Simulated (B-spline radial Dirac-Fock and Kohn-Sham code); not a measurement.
Electron momentum distribution of Cm⁺: Compton profiles

System: the Cm⁺ ion, [Rn] 5f7 7s2.

Model: the impulse approximation on relativistic Hartree-Fock (Dirac-Fock) wave functions, averaged over the configuration. Program: a radial B-spline solver. pz is in atomic units of momentum; subshell profiles are per electron, for a selection of subshells; open shells are spread over both j values by their weights.

| pz | J total | J 3d5/2 | J 5d3/2 | J 7s1/2 |
| --- | --- | --- | --- | --- |
| 0 | 12.71 | 0.0239 | 0.131 | 1.50 |
| 0.1 | 12.41 | 0.0239 | 0.131 | 1.36 |
| 0.2 | 11.68 | 0.0239 | 0.131 | 1.02 |
| 0.3 | 10.82 | 0.0239 | 0.131 | 0.633 |
| 0.4 | 10.10 | 0.0239 | 0.131 | 0.337 |
| 0.5 | 9.580 | 0.0239 | 0.131 | 0.168 |
| 0.6 | 9.213 | 0.0239 | 0.131 | 0.0975 |
| 0.8 | 8.612 | 0.0239 | 0.131 | 0.0768 |
| 1 | 7.971 | 0.0239 | 0.131 | 0.0691 |
| 1.2 | 7.328 | 0.0239 | 0.130 | 0.0474 |
| 1.4 | 6.769 | 0.0239 | 0.129 | 0.0267 |
| 1.6 | 6.318 | 0.0239 | 0.127 | 0.0138 |
| 1.8 | 5.953 | 0.0239 | 0.123 | 0.00774 |
| 2 | 5.644 | 0.0239 | 0.119 | 0.00562 |
| 2.5 | 4.952 | 0.0239 | 0.103 | 0.00512 |
| 3 | 4.274 | 0.0239 | 0.0818 | 0.00404 |
| 4 | 3.138 | 0.0239 | 0.0411 | 0.00123 |
| 5 | 2.472 | 0.0239 | 0.0167 | 0.000571 |
| 7 | 1.823 | 0.0236 | 0.00564 | 0.000409 |
| 10 | 1.155 | 0.0224 | 0.00436 | 7.83e-05 |
| 15 | 0.5756 | 0.0175 | 0.000737 | 4.73e-05 |
| 20 | 0.3311 | 0.0112 | 0.000397 | 1.05e-05 |
| 30 | 0.1349 | 0.00330 | 0.000236 | 5.77e-06 |
| 40 | 0.06551 | 0.000857 | 7.55e-05 | 2.07e-06 |
| 60 | 0.02173 | 6.99e-05 | 7.25e-06 | < 1e-6 |
| 100 | 0.005284 | 1.46e-06 | < 1e-6 | < 1e-6 |

J(0) = 12.71. The 7s1/2 subshell gives the largest part, 24 %.

Mean momentum ⟨p⟩ by subshell (a.u.): 1s1/2 121, 2s1/2 43.0, 2p1/2 55.5, 2p3/2 43.5, 3s1/2 21.1, 3p1/2 25.1, 3p3/2 21.5, 3d3/2 25.8, 3d5/2 24.8, 4s1/2 11.3, 4p1/2 12.8, 4p3/2 11.3, 4d3/2 12.7, 4d5/2 12.3, 4f5/2 13.5, 4f7/2 13.3, 5s1/2 5.76, 5p1/2 6.20, 5p3/2 5.50, 5d3/2 5.61, 5d5/2 5.41, 5f5/2 4.33, 5f7/2 4.22, 6s1/2 2.45, 6p1/2 2.48, 6p3/2 2.07, 7s1/2 0.739.

Values without a named source are computed, but for edge energies of neutral atoms, which are taken from tables.
